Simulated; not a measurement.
The numbers below are computed, except where a source is named.
Cf77+, 21 electrons, occupied as [Ar] 3d3. Code: a radial shooting solver on a logarithmic mesh with Libxc functionals. Model: non-relativistic Kohn-Sham, LB94 model potential, spin-polarised, spherical densities, point nucleus; open shells are filled with parallel spins first (spin-orbit coupling, left out, can overturn this in heavy ions); relativity is left out, which matters for an element this heavy.

Radial electron density D(r) = 4 pi r^2 rho(r):

r (bohr)   D(r) (e/bohr)   spin D(r)
0.0006368          3.051  0.00000828
0.0007122          3.761   0.0000102
0.0007903          4.561   0.0000124
0.0008839          5.602   0.0000152
0.0009887          6.866   0.0000187
0.001097           8.277   0.0000225
0.001227           10.09   0.0000275
0.001362           12.11   0.0000331
0.001523           14.67   0.0000402
0.00169            17.49   0.0000481
0.00189            21.03   0.0000583
0.002114           25.19   0.0000704
0.002346           29.64   0.0000839
0.002624           35.12    0.000101
0.002911           40.88    0.000121
0.003256           47.81    0.000148
0.003642           55.48    0.000183
0.004042           63.20    0.000226
0.004521           72.05    0.000295
0.005016           80.59    0.000390
0.00561            89.90    0.000555
0.006275           98.99    0.000834
0.006963           106.9     0.00127
0.007788           114.4     0.00210
0.008642           120.1     0.00342
0.009666           124.4     0.00593
0.01073            126.6     0.00997
0.012              127.0      0.0175
0.01342            125.5      0.0308
0.01489            122.9      0.0518
0.01665            119.8      0.0899
0.01848            117.6       0.149
0.02067            117.1       0.252
0.02312            119.6       0.422
0.02565            125.1       0.671
0.02869            134.2        1.08
0.03184            144.5        1.66
0.03561            155.4        2.58
0.03951            163.0        3.79
0.0442             165.8        5.57
0.04943            161.1        7.93
0.05485            149.9        10.7
0.06135            132.5        14.1
0.06808            115.0        17.7
0.07614            99.08        21.4
0.08517            90.07        24.7
0.0945             88.81        26.6
0.1057             92.79        27.2
0.1173             97.06        25.9
0.1312             96.98        22.8
0.1467             88.67        18.3
0.1628             73.80        13.7
0.1821             53.52        8.96
0.2021             34.99        5.41
0.226              19.07        2.75
0.2508             9.333        1.28
0.2805             3.614       0.474
0.3138             1.141       0.145
0.3482            0.3196      0.0399
0.3894           0.06384     0.00790
0.4321           0.01118     0.00139
0.4833          0.001274    0.000160

D(r) has 3 maxima, at r = 0.0115, 0.0438, 0.124 bohr, and minima at 0.0200, 0.0915 bohr, inside which lie 1.94, 11.14 electrons.

Timing: the run behind this took 0.13 s (wall time) on one thread (processor not recorded).
